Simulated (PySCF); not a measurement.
Computed IR spectrum (relative IR intensity) of a molecule C2H4BNO2. Coordinates come from a B3LYP-D3(BJ)/def2-SVP optimisation. The values are those of a single conformer. Computed with B3LYP-D3(BJ)/def2-SVP in PySCF. No scaling factor is applied to the harmonic values.

ν (cm⁻¹): 62 (vw), 127 (vw), 430 (w), 564 (s), 622 (vw), 771 (w), 850 (w), 1022 (m), 1039 (m), 1367 (vs), 1495 (vs), 2369 (w), 3809 (m), 3833 (m) (against the strongest line: vs over 80 %, s over 45 %, m over 15 %, w over 4 %, vw less)

Identify the compound among the candidates.
(A) NB1OC=CO1
(B) N#CCB(O)O
(C) CC1=NB(O)O1
(D) OB1COC=N1

B, N#CCB(O)O
